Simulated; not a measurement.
The same path of CH₅BF₂O (10 atoms, charge 0, multiplicity 1) was run twice with different band settings. Lost on the way: B1–H2, O5–H10. Made: H2–H10.

The calculation used RKS PBE-D4/def2-SVP.

Relaxed end points:

```xyz
10
Properties=species:S:1:pos:R:3
B 0.145 -0.065 0.039
H 0.272 0.678 1.007
F 1.258 -0.404 -0.673
F -0.986 0.096 -0.722
O -0.194 -1.570 0.881
C -0.526 -2.686 0.025
H 0.337 -2.806 -0.654
H -0.652 -3.598 0.639
H -1.435 -2.473 -0.571
H -0.937 -1.379 1.488
```

```xyz
10
Properties=species:S:1:pos:R:3
B 0.328 -0.506 -0.555
H -0.881 -0.032 2.057
F 1.359 0.336 -0.589
F -0.888 -0.034 -0.865
O 0.545 -1.799 -0.232
C -0.522 -2.737 -0.166
H -0.119 -3.738 -0.414
H -0.942 -2.771 0.863
H -1.342 -2.486 -0.872
H -0.255 -0.442 2.230
```

Common settings: spring 5.0 eV/Å²; optimiser quadratic models (default); start path through a guess of the saddle point; force threshold 0.03 eV/Å; iteration limit 60; end points relaxed.

| run | movable images | climbing image |
| --- | --- | --- |
| 1 | 9 | yes |
| 2 | 4 | no |

**Question.** What does each run give, and how far can it be trusted?

**Answer.** Run 1: converged after 47 iterations, highest image 0.889 eV above the first end. The profile has 2 maxima (images 2, 5) with wells between them (image 3): this band takes more than one step, which may be the mechanism or a detour left from its start path. Neighbouring images differ by up to 1.2 eV, so the band resolves the path poorly. A vibrational analysis at the climbing image gives one clearly imaginary mode, 1234i cm⁻¹: a first-order saddle point.
Run 2: converged after 25 iterations, highest image 0.216 eV above the first end. No image climbed, so the highest image needn't sit at the top of the path. A band with more images between the same ends climbed to 0.89 eV, so this one has probably stepped over the top.
The orbitals stay closed-shell, which can raise the energy where a bond breaks towards radicals; this wasn't checked here.

Wall time of the runs: PBE-D4/def2-SVP relaxation (2 runs, 10 atoms), 29 to 32 s each; PBE-D4/def2-SVP vibrational analysis, 50 s; PBE-D4/def2-SVP path search (2 runs, 10 atoms), 2.4 to 9.8 min each. They ran on 2 threads of Arm Neoverse V2. Launch command: `dft run input.yaml --threads 2 --pin off --max-ram 3072MiB --backend cpu --events-out ev --progress --plain --runs-dir out`. The times give a sense of scale, and aren't a controlled comparison. The hosts were shared, and the program was a development build.
